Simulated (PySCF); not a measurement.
Constitutional and geometric isomers with formula C2H4Si. Isolated molecules, 0 K electronic values unless said otherwise. Strings in code marks are SMILES.

Computed with PBE-D3(BJ)/def2-TZVP // ωB97X-D3(BJ)/def2-TZVP (PySCF). All candidates: neutral, multiplicity 1. Excitations are Tamm–Dancoff values on a coarser integration grid. The basis has no diffuse functions, so Rydberg states are missing or too high.

The T1 excitation (TDA) comes out as 2.22 eV. The brightest of the four lowest singlets (TDA) is 4.30 eV and the HOMO comes out as -5.09 eV.

Q: Which member has these values?
A. `C1=C[SiH2]1`
B. `C=C=[SiH2]`
C. `C1=[SiH]C1`

A: C, `C1=[SiH]C1`. The others give `C=C=[SiH2]`: 2.61 eV, 5.36 eV, -5.34 eV; `C1=C[SiH2]1`: 4.61 eV, 6.57 eV, -6.38 eV
